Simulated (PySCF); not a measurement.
Correlation energy of Hg+ (mercury, charge +1)

[Xe] 4f14 5d10 6p1, 2P determinant (an excited configuration). All numbers are calculated (PySCF 2.14, scalar relativity through the core potential, in aug-cc-pVTZ-PP with ECP60MDF (6s6p5d3f2g, 88 functions)). Frozen: 5s2 5p6; 11 electrons correlated.

| level | correlation energy (mhartree) |
| --- | --- |
| CCSD | -341.89 |
| (T) | -13.08 |
| CCSD(T) | -354.97 |

Diagnostics: T1 = 0.015, D1 = 0.0602, largest double amplitude 0.035.

Spin-orbit coupling, absent here, splits the open shell strongly.

Cost of the coupled-cluster step: about 22 core-seconds, for 11 correlated electrons.
